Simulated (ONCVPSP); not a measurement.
# Configuration tests for Am (ONCV)

Am, optimised norm-conserving Vanderbilt (ONCV), made with ONCVPSP 4.0.1 (PBE, scalar-relativistic). Core [Xe] 4f14 5d10, reference 5f7 6s2 6p6 7s2. Waves: 6s+7s: rc 2.70 bohr, ncon 4, nbas 7, qcut 4.3 1/bohr, 2 projectors; 6p: rc 2.05 bohr, ncon 4, nbas 9, qcut 6.4 1/bohr, 2 projectors, debl 0.7 Ha; d scattering state at 0.07 Ha: rc 2.55 bohr, ncon 4, nbas 7, qcut 4.2 1/bohr, 2 projectors, debl 1 Ha; 5f: rc 1.15 bohr, ncon 4, nbas 8, qcut 11.3 1/bohr, 1 projector. Local part: polynomial inside 1.05 bohr (lpopt 2, dvloc0 3 Ha). Core correction: polynomial model core, fcfact 0.35.

In the p channel the program set the typed energies aside and used -0.840, 0.250 Ha. In the d channel the program set the typed energies aside and used 0.050, 1.050 Ha.

Energies are relative to the spin-unpolarised reference configuration 5f7 6s2 6p6 7s2; without spin polarisation the order of configurations can differ from experiment. Not all tests gave a result: 1 of 4 tests not solved or not reliable.

| valence configuration | charge | ΔE all-electron (eV) | error AE − PS (meV) |
| --- | --- | --- | --- |
| 5f7 6s2 6p6 7s1 | +1 | 6.393 | -4.4 |
| 5f7 6s2 6p6 7s0 | +2 | 18.268 | -13 |
| 5f6 6s2 6p6 7s2 | +1 | 7.924 | +88 |

Note: no bound ghost flagged; GHOST(+) flagged for s at 4.6 eV, p at 125.5 eV.

Timing: the ONCVPSP run behind this took 8.2 s on one thread (processor not recorded).
